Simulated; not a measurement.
```yaml
crystal:
  periodic: [false, false, false]
  atoms:
    - {symbol: C, position_ang: [-0.755726, -2.024967, -0.906133]}
    - {symbol: Ga, position_ang: [0.482461, -0.773191, -0.007234]}
    - {symbol: C, position_ang: [1.969699, 0.067019, -1.018297]}
    - {symbol: O, position_ang: [-0.784867, 1.038643, 0.096615]}
    - {symbol: Si, position_ang: [-1.119826, 1.619871, 1.639841]}
    - {symbol: H, position_ang: [-0.316462, -3.025964, -0.951121]}
    - {symbol: H, position_ang: [-0.968592, -1.713887, -1.931742]}
    - {symbol: H, position_ang: [-1.701570, -2.107014, -0.366256]}
    - {symbol: H, position_ang: [0.582213, -0.808445, 1.582763]}
    - {symbol: H, position_ang: [2.391247, 0.927281, -0.492236]}
    - {symbol: H, position_ang: [2.781904, -0.651751, -1.161236]}
    - {symbol: H, position_ang: [1.652815, 0.387355, -2.015370]}
    - {symbol: H, position_ang: [-0.540426, 1.681832, -0.573380]}
    - {symbol: H, position_ang: [0.128234, 1.958203, 2.360022]}
    - {symbol: H, position_ang: [-1.942102, 2.845371, 1.466349]}
    - {symbol: H, position_ang: [-1.882004, 0.557245, 2.321718]}
basis:
  gaussian: {orbitals: def2-SVP, final_grid: {core_spheres: 8, valence_spheres: 7, degree: 23}}
magnetization: {spin_polarized: true, initial_magnetization: 2}
hamiltonian: {xc: {name: CAM-B3LYP}, dispersion: d3bj}
```

```sh
$ dft run in.yaml --threads 4 --pin off --events-out ev --progress --plain --max-ram 11315MiB
```

It prints (some lines left out):

```
Functional definition: CAM-B3LYP
1477 factors; integrals over basis functions are off by at most 1.4e-3 eV
477 factors; integrals over basis functions are off by at most 8.3e-6 eV
mean field evaluation 1: about -64529.2132 eV, gradient 4.9e1 eV
mean field evaluation 2: about -64514.2334 eV, gradient 7.5e1 eV
mean field evaluation 4: about -64539.1010 eV, gradient 4.5e0 eV
mean field evaluation 8: about -64539.4508 eV, gradient 7.9e-1 eV
mean field evaluation 16: about -64539.5236 eV, gradient 1.5e-1 eV
mean field evaluation 32: about -64539.5931 eV, gradient 9.8e-2 eV
mean field -64539.59409806 eV, -2371.7863365955 hartree, gradient 9.4e-6 eV, S^2 2.009800; 4 other end points of the search recorded, 0 dependent functions left out
reference -64539.59426225 eV, -2371.7863426296 hartree; 39, 37 occupied and 108, 110 virtual orbitals, 1477 factors
Total energy: -64539.87804406 eV, -2371.7967714188 hartree
```

It took 27 s on 4 threads of an Arm Neoverse N1 on a shared host, with 0.8 GiB of host memory at the peak.
